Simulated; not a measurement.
Reactions of `BN([SiH2][SiH3])[SiH2]Cl`.

Isolated molecules relaxed with PBE0-D4/def2-TZVP; ΔE leaves out vibrations. CBS: MP2 limit from def2 TZ/QZ plus the TZ coupled-cluster correction, frozen cores. This one scheme is used for every species. Functionals use def2-TZVPP. B3LYP here is the variant with VWN-RPA as its local correlation; programs differ in this. def2 core potentials past Kr. For Br, In outer-core shells are correlated without core-valence functions, which leaves a few kJ/mol of doubt a bond. Scalar relativity is left out up to krypton. One conformer a species, not always the lowest.

```json
{"reaction": "`BN([SiH2][SiH3])[SiH2]Cl` + `CCN` → `CCN[SiH2]Cl` + `BN[SiH2][SiH3]`", "CCSD(T)/CBS(def2) (kJ/mol)": "-12"}
{"reaction": "`BN([SiH2][SiH3])[SiH2]Cl` + `C[SiH2]C` → `C[SiH](C)[SiH2]Cl` + `BN[SiH2][SiH3]`", "CCSD(T)/CBS(def2) (kJ/mol)": "?"}
{"reaction": "`BN([SiH2][SiH3])[SiH2]Cl` + CH₃OH → `BOC` + `[SiH3][SiH2]N[SiH2]Cl`", "CCSD(T)/CBS(def2) (kJ/mol)": "-27"}
{"reaction": "`BN([SiH2][SiH3])[SiH2]Cl` + `O[SiH2]F` → `F[SiH2]O[SiH2][SiH3]` + `BN[SiH2]Cl`", "CCSD(T)/CBS(def2) (kJ/mol)": "?"}
{"reaction": "`BN([SiH2][SiH3])[SiH2]Cl` + `N[SiH2]F` → `F[SiH2]N[SiH2][SiH3]` + `BN[SiH2]Cl`", "CCSD(T)/CBS(def2) (kJ/mol)": "-8"}
{"reaction": "`BN([SiH2][SiH3])[SiH2]Cl` + `N[SiH](Cl)Cl` → `[SiH3]N[SiH](Cl)Cl` + `BN([SiH3])[SiH2]Cl`", "CCSD(T)/CBS(def2) (kJ/mol)": "-55"}
{"reaction": "`BN([SiH2][SiH3])[SiH2]Cl` + `[SiH3][InH2]` → `B[SiH2][InH2]` + `[SiH3][SiH2]N[SiH2]Cl`", "CCSD(T)/CBS(def2) (kJ/mol)": "115"}
{"reaction": "`BN([SiH2][SiH3])[SiH2]Cl` + `N[SiH2]S` → `[SiH3]N[SiH2]S` + `BN([SiH3])[SiH2]Cl`", "CCSD(T)/CBS(def2) (kJ/mol)": "-59"}
{"reaction": "`BN([SiH2][SiH3])[SiH2]Cl` + HBr → `BBr` + `[SiH3][SiH2]N[SiH2]Cl`", "CCSD(T)/CBS(def2) (kJ/mol)": "34"}
{"reaction": "`BN([SiH2][SiH3])[SiH2]Cl` + `NN` → `NN[SiH3]` + `BN([SiH3])[SiH2]Cl`", "CCSD(T)/CBS(def2) (kJ/mol)": "?"}
```

Fill in the missing values. (Estimate.)

Computed: `BN([SiH2][SiH3])[SiH2]Cl` + `C[SiH2]C` → `C[SiH](C)[SiH2]Cl` + `BN[SiH2][SiH3]`: +57.8 kJ/mol; `BN([SiH2][SiH3])[SiH2]Cl` + `O[SiH2]F` → `F[SiH2]O[SiH2][SiH3]` + `BN[SiH2]Cl`: -56.1 kJ/mol; `BN([SiH2][SiH3])[SiH2]Cl` + `NN` → `NN[SiH3]` + `BN([SiH3])[SiH2]Cl`: -39.0 kJ/mol.

Largest T1 diagnostic: 0.015, for `B[SiH2][InH2]`.

Wall-clock times of runs on species here (2 to 15 atoms): PBE0-D4/def2-TZVPP single point (25 runs), 0.5 to 8 s each on 2 to 4 threads, plus one NVIDIA H100 GPU for 2 of the runs; PBE0-D4/def2-TZVP relaxation (25 runs), 2.5 to 95 s each on 2 to 4 threads, plus one NVIDIA H100 GPU for 2 of the runs; CCSD(T)/def2-TZVPP single point (25 runs), 0.89 s to 8.8 min each on 2 to 4 threads, plus one NVIDIA H100 GPU for 3 of the runs; PBE0-D4/def2-TZVP vibrational analysis (20 runs), 3.5 s to 6.3 min each on 2 to 4 threads. They ran on various AMD EPYC, Arm Neoverse and Intel Xeon processors (where recorded). Some hosts and some GPUs were shared, so the times are rough. The program was a development build.
